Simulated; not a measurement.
The numbers below are computed, except where a source is named.
Charge is removed step by step from the 6d up level of Bh+, starting from [Rn] 5f14 6d(up 4, down 0) 7s2. Level of theory: scalar-relativistic Kohn-Sham, PBE, spin-polarised, spherical densities, point nucleus (a radial shooting solver on a logarithmic mesh with Libxc functionals).

removed (e)  E - E(0) (eV)  eigenvalue (eV)  E minus straight line (eV)
0                    0.000          -13.876                       0.000
0.125                1.807          -15.043                      -0.529
0.25                 3.761          -16.228                      -0.910
0.375                5.864          -17.430                      -1.143
0.5                  8.118          -18.648                      -1.225
0.625               10.525          -19.882                      -1.153
0.75                13.088          -21.131                      -0.926
0.875               15.807          -22.395                      -0.543
1                   18.685          -23.673                       0.000

Removing the whole electron costs 18.685 eV by Delta-SCF, against 13.876 eV from minus the eigenvalue at the starting occupation. Slater's transition state (half an electron removed) gives 18.648 eV. Integrating minus the eigenvalue over the occupation (Janak's theorem) gives 18.690 eV. In this scalar-relativistic scheme the density is built from large components alone, so the theorem holds only approximately. The mean slope of the eigenvalue, de/dn, is 9.80 eV per electron.

Time and hardware: 9 timed runs behind this took 0.41 to 0.56 s of wall time each (median 0.5 s), on one thread (processor not recorded).
